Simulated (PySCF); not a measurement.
C₆H₄Cl, charge +1, singlet, geometry from GFN2-xTB (a state made from the parent by changing its charge). Base run: HF/STO-3G in PySCF.

Here is a job for PySCF.
```python
from pyscf import gto, scf

mol = gto.Mole()
mol.atom = '''
    Cl    1.93825069    1.04882747    0.02645322
    C     0.45458217    0.24089651    0.00614659
    C     0.46445102   -1.19249117   -0.00999275
    C    -0.76461497   -1.66688391   -0.02461017
    C    -2.01873151   -1.25018804   -0.02933668
    C    -1.96135740    0.16892572   -0.01285265
    C    -0.78457867    0.88006295    0.00404910
    H     1.38960991   -1.74343539   -0.00926089
    H    -2.94210276   -1.79994508   -0.04250556
    H    -2.92020087    0.67064053   -0.01439491
    H    -0.81607190    1.96074060    0.01603603
'''
mol.basis = 'sto-3g'
mol.charge = 1
mol.verbose = 5
mol.build()

mf = scf.RHF(mol)
mf.kernel()
```

Variants of this job, named by their change:

```json
[
 {"change": "base", "basis functions": "43", "E (Eh)": "-680.96377", "HOMO (eV)": "-14.15", "HOMO-LUMO gap (eV)": "9.87"},
 {"change": "basis = ANO-RCC-VDZP; relativity = none", "basis functions": "122", "E (Eh)": "-688.33639", "HOMO (eV)": "-14.85", "HOMO-LUMO gap (eV)": "9.08"},
 {"change": "basis = x2c-SVPall; relativity = none", "basis functions": "122", "E (Eh)": "-688.13958", "HOMO (eV)": "-14.93", "HOMO-LUMO gap (eV)": "9.02"},
 {"change": "basis = jorge-DZP-DKH; relativity = spin-free X2C", "basis functions": "134", "E (Eh)": "-690.18618", "HOMO (eV)": "-14.87", "HOMO-LUMO gap (eV)": "9.05"},
 {"change": "basis = jorge-DZP-DKH; relativity = spin-free X2C; nucleus = Gaussian (with mol.nucmod = 'G')", "basis functions": "134", "E (Eh)": "-690.18568", "HOMO (eV)": "-14.87", "HOMO-LUMO gap (eV)": "9.05"},
 {"change": "basis = x2c-SVPall; relativity = spin-free X2C; nucleus = Gaussian (with mol.nucmod = 'G')", "basis functions": "122", "E (Eh)": "-689.81084", "HOMO (eV)": "-14.92", "HOMO-LUMO gap (eV)": "9.01"},
 {"change": "basis = jorge-DZP-DKH; relativity = none", "basis functions": "134", "E (Eh)": "-688.47181", "HOMO (eV)": "-14.87", "HOMO-LUMO gap (eV)": "9.06"},
 {"change": "basis = x2c-SVPall; relativity = spin-free X2C", "basis functions": "122", "E (Eh)": "-689.81128", "HOMO (eV)": "-14.92", "HOMO-LUMO gap (eV)": "9.01"},
 {"change": "basis = ANO-RCC-VDZP; relativity = spin-free X2C; nucleus = Gaussian (with mol.nucmod = 'G')", "basis functions": "122", "E (Eh)": "-690.23792", "HOMO (eV)": "-14.84", "HOMO-LUMO gap (eV)": "9.07"},
 {"change": "basis = ANO-RCC-VDZP; relativity = spin-free X2C", "basis functions": "122", "E (Eh)": "-690.23843", "HOMO (eV)": "-14.84", "HOMO-LUMO gap (eV)": "9.07"}
]
```

Absolute energies of different levels of theory aren't comparable as measures of quality.

Basis sets contracted for a relativistic Hamiltonian are a mismatch without it, so the rows without relativity aren't non-relativistic limits. No row has spin-orbit coupling; sets with core potentials leave out the core electrons.
